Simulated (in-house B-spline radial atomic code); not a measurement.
Whole-atom quantities along the 62-electron series, configuration [Kr] 4d10 4f14 5s2. Computed with a B-spline radial code for spherical atoms: non-relativistic Hartree-Fock, average of the configuration, point nuclei.

For ions that NIST doesn't list, the configuration is carried over from the isoelectronic series.

This level leaves out relativity, spin-orbit splitting included, which matters for heavy ions.

```tsv
ion	Z	E/Z² (Eh)	Σ<r²> (bohr²)	n(0)/Z³ (bohr⁻³)	Lamb diamagnetic shielding (ppm)	repulsion over attraction
Po22+	84	-2.9042	8.2034	0.71959	10037.4	0.13719
At23+	85	-2.9151	7.8573	0.71992	10181.5	0.13604
Rn24+	86	-2.9258	7.5344	0.72024	10325.6	0.13491
Fr25+	87	-2.9363	7.2324	0.72056	10469.6	0.13379
Ra26+	88	-2.9466	6.9496	0.72088	10613.6	0.13268
Ac27+	89	-2.9568	6.684	0.72119	10757.6	0.13158
Th28+	90	-2.9667	6.4344	0.72149	10901.5	0.13049
Pa29+	91	-2.9766	6.1993	0.72179	11045.4	0.12941
U30+	92	-2.9862	5.9776	0.72209	11189.3	0.12835
Np31+	93	-2.9957	5.7681	0.72238	11333.2	0.1273
Pu32+	94	-3.005	5.5701	0.72266	11477	0.12626
Am33+	95	-3.0142	5.3826	0.72294	11620.8	0.12523
Cm34+	96	-3.0232	5.2048	0.72322	11764.6	0.12422
Bk35+	97	-3.032	5.0361	0.72349	11908.4	0.12322
Cf36+	98	-3.0407	4.8758	0.72375	12052.1	0.12223
Es37+	99	-3.0493	4.7233	0.72401	12195.9	0.12126
Fm38+	100	-3.0577	4.5782	0.72427	12339.6	0.12029
Md39+	101	?	?	?	?	?
No40+	102	-3.0742	4.308	0.72478	12627	0.11841
Lr41+	103	?	?	?	?	?
Rf42+	104	-3.0901	4.0618	0.72526	12914.4	0.11657
Db43+	105	-3.0979	3.9468	0.7255	13058.1	0.11566
Sg44+	106	-3.1056	3.8367	0.72573	13201.8	0.11477
Bh45+	107	?	?	?	?	?
Hs46+	108	-3.1205	3.6304	0.72619	13489	0.11303
```

Problem. Fill in the row of Md39+.

Solution. E/Z² (Eh): -3.066; Σ<r²> (bohr²): 4.4399; n(0)/Z³ (bohr⁻³): 0.72453; Lamb diamagnetic shielding (ppm): 12483.3; repulsion over attraction: 0.11934.

Problem. Fill in the row of Lr41+.

Solution. E/Z² (Eh): -3.0822; Σ<r²> (bohr²): 4.1821; n(0)/Z³ (bohr⁻³): 0.72502; Lamb diamagnetic shielding (ppm): 12770.7; repulsion over attraction: 0.11748.

Problem. Fill in the row of Bh45+.

Solution. E/Z² (Eh): -3.1131; Σ<r²> (bohr²): 3.7314; n(0)/Z³ (bohr⁻³): 0.72597; Lamb diamagnetic shielding (ppm): 13345.4; repulsion over attraction: 0.1139.

Problem. With what power of Z does the column «Σ<r²> (bohr²)» change over this range?

Solution. A fit of the logarithm of its size against log Z from Z = 84 to 108 has slope -3.23. Unscreened non-relativistic hydrogenic orbitals would give -2.

Run times: 25 timed runs behind this took 0.06 to 0.18 s of wall time each (median 0.09 s), on one thread (processor not recorded).
